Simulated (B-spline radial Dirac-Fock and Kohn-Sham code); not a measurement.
## Form factor and incoherent scattering function of La²⁵⁺

System: lanthanum as La²⁵⁺, [Ar] 3d10 4s2 4p2.

Calculated with a radial finite-basis atomic code, using configuration-average Dirac-Fock orbitals. f₀ is the Fourier transform of the spherical electron density, S the Waller-Hartree incoherent function, and s = sin θ/λ. The electron scattering factor follows from the Mott-Bethe formula f_e = 0.023934 Å⁻¹·(Z − f₀)/s².

```
s (Å⁻¹)      f₀       S  f_e (Å)
      0  32.000   0.000        –
   0.05  31.942   0.064  239.898
   0.07  31.886   0.125  122.670
   0.08  31.851   0.162   94.049
    0.1  31.768   0.252   60.390
   0.12  31.667   0.361   42.105
   0.15  31.483   0.558   27.143
   0.18  31.261   0.791   19.013
   0.22  30.910   1.156   12.902
   0.27  30.387   1.682    8.737
   0.33  29.654   2.394    6.010
   0.41  28.528   3.428    4.054
    0.5  27.118   4.635    2.861
   0.62  25.119   6.212    1.985
   0.75  22.942   7.811    1.449
   0.92  20.258   9.722    1.039
   1.13  17.336  11.865    0.743
   1.39  14.299  14.240    0.529
    1.7  11.368  16.689    0.378
   2.08   8.692  19.206    0.267
   2.55   6.638  21.701    0.185
   3.13   5.352  24.004    0.126
   3.83   4.473  25.979    0.086
```

f₀ starts at the number of electrons, 32, and has fallen to half at s ≈ 1.24 Å⁻¹. The sum of ⟨r²⟩ over the electrons is 3.171 bohr². For an ion f_e diverges as s goes to zero, because of the net charge.
